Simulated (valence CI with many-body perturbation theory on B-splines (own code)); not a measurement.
Level structure of Rf22+

Calculated by relativistic CI+MBPT: four valence electrons over a frozen Dirac-Fock core [Xe] 4f14 5d10, a basis of 7 s, 7 p, 7 d, 7 f, 4 g, 2 h functions for each j, with the one-electron correlation potential Σ1 (screened to all orders), the two-electron term Σ2, the three-electron term Σ3, Breit, model QED; selected single and double excitations, second order for the rest, scaled by the run's own slope (own B-spline code, finite nucleus).

No measured levels were compared; by estimate terms of the open shell hold to a few per cent of their energy, and close levels can change places; configurations with another count of f electrons can be misplaced by thousands of cm⁻¹. The start configuration was taken from a lighter ion of the sequence.

Levels 46 to 90 of 209, with energies above the lowest level, (5f5/2^2 6s^2) J=4. "Leading %" is the weight of the configuration and term that name the level; weights of strongly mixed levels are sums over their largest components and can fall short. In the jj column 3d3/2^4 stands for four electrons in 3d with j = 3/2. Lifetimes count E1, E2, E3, M1 and M2 decay at the calculated energies, and are blank where another channel may lead or the interval is too uncertain; long ones can be off by a factor of two.

| No. | Configuration | Term | J | E (eV) | Leading % | Leading jj | Lifetime |
| --- | --- | --- | --- | --- | --- | --- | --- |
| 46 | 5f3 6s | 3I° | 6 | 21.445 | 47 | 5f5/2 5f7/2^2 6s (82 %) | 62.5 μs |
| 47 | 5f3 6s | 3H° | 4 | 21.663 | 43 | 5f5/2^2 5f7/2 6s (77 %) | 618 ns |
| 48 | 5f3 6s | 3H° | 5 | 21.779 | 41 | 5f5/2 5f7/2^2 6s (88 %) | 2.23 μs |
| 49 | 5f3 6s | 3L° | 8 | 22.061 | 41 | 5f5/2 5f7/2^2 6s (45 %) | 1.37 ms |
| 50 | 5f3 6s | 5F° | 4 | 22.064 | 29 | 5f5/2 5f7/2^2 6s (83 %) | 1.44 μs |
| 51 | 5f3 6s | 3H° | 6 | 22.653 | 54 | 5f5/2 5f7/2^2 6s (85 %) | 2.39 μs |
| 52 | 5f3 6s | 3D° | 3 | 22.757 | 38 | 5f5/2 5f7/2^2 6s (90 %) | 739 ns |
| 53 | 5f3 6s | 3D° | 2 | 22.788 | 31 | 5f5/2 5f7/2^2 6s (70 %) | 567 ns |
| 54 | 5f3 6s | 5D° | 4 | 23.027 | 44 | 5f5/2 5f7/2^2 6s (68 %) | 1.61 μs |
| 55 | 5f3 6s | 1H° | 5 | 23.354 | 39 | 5f5/2 5f7/2^2 6s (87 %) | 1.38 μs |
| 56 | 5f3 6s | 5D° | 4 | 23.363 | 37 | 5f5/2 5f7/2^2 6s (71 %) | 3.97 μs |
| 57 | 5f3 6s | 3I° | 7 | 23.398 | 50 | 5f5/2 5f7/2^2 6s (90 %) | 86.2 μs |
| 58 | 5f3 6s | 3S° | 1 | 23.470 | 37 | 5f5/2 5f7/2^2 6s (93 %) | 581 ns |
| 59 | 5f3 6s | 3P° | 0 | 23.690 | 67 | 5f5/2 5f7/2^2 6s (99 %) | 955 ns |
| 60 | 5f3 6s | 5G° | 6 | 23.793 | 37 | 5f5/2 5f7/2^2 6s (86 %) | 590 ns |
| 61 | 5f3 6s | 3F° | 3 | 23.898 | 48 | 5f5/2 5f7/2^2 6s (96 %) | 933 ns |
| 62 | 5f3 6s | 3H° | 5 | 24.044 | 28 | 5f5/2 5f7/2^2 6s (61 %) | 762 ns |
| 63 | 5f 6s2 6p | 3G | 3 | 24.196 | 72 | 5f5/2 6s^2 6p1/2 (99 %) | 10.3 μs |
| 64 | 5f3 6s | 1D° | 2 | 24.460 | 36 | 5f5/2 5f7/2^2 6s (87 %) | 409 ns |
| 65 | 5f3 6s | 3D° | 1 | 24.629 | 33 | 5f5/2 5f7/2^2 6s (94 %) | 466 ns |
| 66 | 5f3 6s | 3I° | 7 | 24.649 | 85 | 5f5/2 5f7/2^2 6s (98 %) | 447 ns |
| 67 | 5f3 6s | 3G° | 4 | 24.758 | 36 | 5f5/2 5f7/2^2 6s (90 %) | 841 ns |
| 68 | 5f3 6s | 3D° | 2 | 24.950 | 36 | 5f5/2 5f7/2^2 6s (94 %) | 324 ns |
| 69 | 5f3 6s | 3L° | 9 | 24.950 | 100 | 5f5/2 5f7/2^2 6s (100 %) | 2.29 ms |
| 70 | 5f3 6s | 3G° | 5 | 25.404 | 41 | 5f5/2 5f7/2^2 6s (93 %) | 921 ns |
| 71 | 5f3 6s | 3D° | 3 | 25.420 | 36 | 5f5/2 5f7/2^2 6s (55 %) | 380 ns |
| 72 | 5f3 6s | 1I° | 6 | 25.563 | 59 | 5f5/2 5f7/2^2 6s (88 %) | 882 ns |
| 73 | 5f 6s2 6p | 3F | 2 | 25.612 | 47 | 5f5/2 6s^2 6p1/2 (98 %) | 10.2 μs |
| 74 | 5f3 6s | 3L° | 8 | 25.698 | 49 | 5f5/2 5f7/2^2 6s (71 %) | 1.14 ms |
| 75 | 5f3 6s | 3D° | 1 | 25.957 | 75 | 5f5/2 5f7/2^2 6s (85 %) | 265 ns |
| 76 | 5f3 6s | 3F° | 3 | 25.968 | 40 | 5f5/2 5f7/2^2 6s (74 %) | 522 ns |
| 77 | 5f3 6s | 3F° | 2 | 26.304 | 44 | 5f5/2 5f7/2^2 6s (88 %) | 255 ns |
| 78 | 5f3 6s | 3G° | 5 | 26.511 | 67 | 5f7/2^3 6s (60 %) | 315 ns |
| 79 | 5f3 6s | 1L° | 8 | 26.775 | 59 | 5f5/2 5f7/2^2 6s (53 %) | 735 μs |
| 80 | 5f4 | 5I | 4 | 27.081 | 56 | 5f5/2^4 (84 %) | 3.44 μs |
| 81 | 5f3 6s | 3G° | 4 | 27.214 | 57 | 5f5/2 5f7/2^2 6s (54 %) | 321 ns |
| 82 | 5f3 6s | 1K° | 7 | 27.595 | 37 | 5f7/2^3 6s (89 %) | 1.95 μs |
| 83 | 5f3 6s | 3G° | 3 | 27.766 | 55 | 5f5/2 5f7/2^2 6s (69 %) | 157 ns |
| 84 | 5f3 6s | 3F° | 4 | 27.772 | 66 | 5f5/2 5f7/2^2 6s (68 %) | 326 ns |
| 85 | 5f3 6s | 1G° | 4 | 28.114 | 36 | 5f7/2^3 6s (54 %) | 384 ns |
| 86 | 5f3 6s | 3G° | 5 | 28.268 | 64 | 5f5/2 5f7/2^2 6s (63 %) | 510 ns |
| 87 | 5f3 6s | 3H° | 6 | 28.371 | 53 | 5f7/2^3 6s (80 %) | 629 ns |
| 88 | 5f3 6s | 1D° | 2 | 28.717 | 29 | 5f7/2^3 6s (90 %) | 390 ns |
| 89 | 5f3 6s | 1F° | 3 | 28.811 | 37 | 5f5/2 5f7/2^2 6s (69 %) | 64.5 ns |
| 90 | 5f3 6s | 3D° | 1 | 29.133 | 43 | 5f7/2^3 6s (92 %) | 490 ns |

Where two levels of one J and parity lie close, their mixing, g and order are uncertain.

The run behind this took 6.7 min on one thread of Intel Xeon at 2.3 GHz. The host was shared with other jobs.
